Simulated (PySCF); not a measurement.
## A survey of $^{31}$P NMR shifts

[PySCF: NMR shieldings at PBE0/pcSseg-1/GIAO; geometry from GFN2-xTB; averaged over atoms made equivalent by symmetry, fast rotation or ring inversion; relativity neglected; one conformer; in vacuum]

Shieldings were converted by a linear fit to measured shifts: $^{31}$P (scatter 18.1 ppm rms vs H3PO4, solution or neat liquid). A few per cent of atoms miss by over 2 rms, more outside the fitted compound classes.

(1) Give the $^{31}$P shifts of `C=CC[Si@@H](P)C([SiH3])[SiH3]`, `C[C@@H]1[SiH2]C[SiH2]C[Si@H]1P`, `C=CCn1ncpc1F`.

(2) Order these by $^{31}$P shift, lowest first.
A. COC(=O)c1pcnn1[SiH3]
B. C=Cc1cc([SiH3])cp1N
C. [SiH3]C[Si@H](P)[SiH2]C1CC1
D. C#Cc1ncc(C)c(C)p1
E. CC#CPc1cccnc1

Results:

(1) 
| compound | environment | δ (ppm) |
| --- | --- | --- |
| C=CC[Si@@H](P)C([SiH3])[SiH3] | phosphorus bonded to Si, 2 H | -236.7 |
| C[C@@H]1[SiH2]C[SiH2]C[Si@H]1P | phosphorus bonded to Si, 2 H | -237.1 |
| C=CCn1ncpc1F | phosphorus bonded to 2 C, in a 5-membered ring | 37.6 |

(2) C (-234.0 ppm, phosphorus bonded to Si, 2 H), E (-88.5 ppm, phosphorus bonded to 2 C, H), B (30.8 ppm, ring phosphorus), A (132.2 ppm, phosphorus bonded to 2 C, in a 5-membered ring), D (205.2 ppm, phosphorus bonded to 2 C, in a 6-membered ring).

Cost: 8 timed runs behind this (PBE0/pcSseg-1 NMR shielding; inputs of 15 to 23 atoms) needed 27 s to 3.2 min of wall time each (median 2.2 min), on one thread of various Arm Neoverse and Intel Xeon processors (where recorded). Some hosts were shared with other jobs.
